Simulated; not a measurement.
Consider the substitution at a C–B bond: `CB/C(F)=C\O` + NH₃ → `N/C(F)=C\O` + `BC`.

Calculated with an electronic-structure code (gas phase, PBE0-D4/def2-TZVP geometries, no zero-point term in ΔE). CCSD(T)/CBS adds triple-zeta CCSD(T) − MP2 to the extrapolated MP2 energy (def2 sets, frozen cores). This one scheme is used for every species. Double bonds are as drawn, so ΔE can hold a change between cis and trans. One conformer a species, not always the lowest.

```tsv
species	MP2/def2-QZVPP energy (Eh)
`CB/C(F)=C\O`	-317.34998
NH₃	-56.47584
`N/C(F)=C\O`	-308.02163
`BC`	-65.77679
```

Question: Work out ΔE.

Answer: ΔE = (-308.02163) + (-65.77679) − (-317.34998) − (-56.47584) = 0.02740 Eh = +17.2 kcal/mol. CCSD(T)/CBS gives +17.0 kcal/mol.

Largest T1 diagnostic among the species: 0.013.

From PBE to PBE0 (25 % exact exchange), in def2-TZVPP and without D4, ΔE moves by −1.0 kcal/mol. In def2-TZVPP, CCSD(T) changes the Hartree–Fock value by +2.3 kcal/mol (the triples alone add +0.5 kcal/mol) and MP2 changes it by +2.7 kcal/mol.

Wall-clock times of runs on species here (4 to 12 atoms): PBE0-D4/def2-TZVPP single point (4 runs), 0.46 to 3.2 s each; CCSD(T)/def2-TZVPP single point (4 runs), 1.6 s to 3.2 min each. They ran on 2 to 4 threads of various AMD EPYC and Arm Neoverse processors (where recorded). Some hosts were shared, and the program was a development build.
